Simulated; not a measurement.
Reactions of ClGeH$_{3}$Se (`[Cl][GeH2][SeH]`).

Computed with an electronic-structure code on PBE0-D4/def2-TZVP structures; ΔE is electronic, products minus reactants. CCSD(T)/CBS adds triple-zeta CCSD(T) − MP2 to the extrapolated MP2 energy (def2 sets, frozen cores). This one scheme is used for every species. DFT in def2-TZVPP. For Ge, Se outer-core shells are correlated without core-valence functions, which leaves a few kJ/mol of doubt a bond. Scalar relativity is left out up to krypton. One conformer a species, not always the lowest. Close contacts that the SMILES don't draw, and that count in the energies: O···B 1.75 Å in `BC(C)=O`.

```json
{"reaction": "`[Cl][GeH2][SeH]` + `C[O][AlH2]` → `C[O][AlH][SeH]` + `[Cl][GeH3]`", "CCSD(T)/CBS(def2) (kJ/mol)": "-72"}
{"reaction": "`[Cl][GeH2][SeH]` + `CC[SiH3]` → `CC[SiH2][SeH]` + `[Cl][GeH3]`", "CCSD(T)/CBS(def2) (kJ/mol)": "?"}
{"reaction": "`[Cl][GeH2][SeH]` + `F[SiH](F)Cl` → `[Cl][GeH]([Cl])[SeH]` + `F[SiH2]F`", "CCSD(T)/CBS(def2) (kJ/mol)": "?"}
{"reaction": "`[Cl][GeH2][SeH]` + `BCBC` → `B[CH2][GeH2][SeH]` + `CBCl`", "CCSD(T)/CBS(def2) (kJ/mol)": "-25"}
{"reaction": "`[Cl][GeH2][SeH]` + `NC(=O)[SiH2]F` → `N[C](=O)[GeH2][Cl]` + `F[SiH2][SeH]`", "CCSD(T)/CBS(def2) (kJ/mol)": "-13"}
{"reaction": "`[Cl][GeH2][SeH]` + `BCCCl` → `Cl[CH2][GeH2][SeH]` + `BCCl`", "CCSD(T)/CBS(def2) (kJ/mol)": "118"}
{"reaction": "`[Cl][GeH2][SeH]` + `[SiH3]P` → `P[SiH2][SeH]` + `[Cl][GeH3]`", "CCSD(T)/CBS(def2) (kJ/mol)": "-9"}
{"reaction": "`[Cl][GeH2][SeH]` + `CO[SiH](O)[SiH3]` → `O[SiH]([SiH3])[SeH]` + `C[O][GeH2][Cl]`", "CCSD(T)/CBS(def2) (kJ/mol)": "63"}
{"reaction": "`[Cl][GeH2][SeH]` + `BC` → `B[CH2][GeH2][SeH]` + HCl", "CCSD(T)/CBS(def2) (kJ/mol)": "?"}
{"reaction": "`[Cl][GeH2][SeH]` + `BC(C)=O` → `CC(=O)[SeH]` + `[BH2][GeH2][Cl]`", "CCSD(T)/CBS(def2) (kJ/mol)": "69"}
```

(1) Fill in the missing values. (An estimate is asked.)

Largest T1 diagnostic: 0.017, for `BC(C)=O`.

Results:

(1) Computed: `[Cl][GeH2][SeH]` + `CC[SiH3]` → `CC[SiH2][SeH]` + `[Cl][GeH3]`: -12.8 kJ/mol; `[Cl][GeH2][SeH]` + `F[SiH](F)Cl` → `[Cl][GeH]([Cl])[SeH]` + `F[SiH2]F`: +29.1 kJ/mol; `[Cl][GeH2][SeH]` + `BC` → `B[CH2][GeH2][SeH]` + HCl: +56.0 kJ/mol.

Wall times of runs on species here (2 to 13 atoms): PBE0-D4/def2-TZVPP single point (28 runs), 0.2 to 4.8 s each on 2 to 4 threads; PBE0-D4/def2-TZVP relaxation (28 runs), 0.65 to 87 s each on 2 to 4 threads; CCSD(T)/def2-TZVPP single point (28 runs), 0.25 s to 8.6 min each on 2 to 4 threads, plus one NVIDIA H100 GPU for one of the runs; PBE0-D4/def2-TZVP vibrational analysis (23 runs), 1.5 s to 4.1 min each on 2 to 4 threads. They ran on various AMD EPYC and Arm Neoverse processors (where recorded). Some hosts and some GPUs were shared, so the times are rough. The program was a development build.
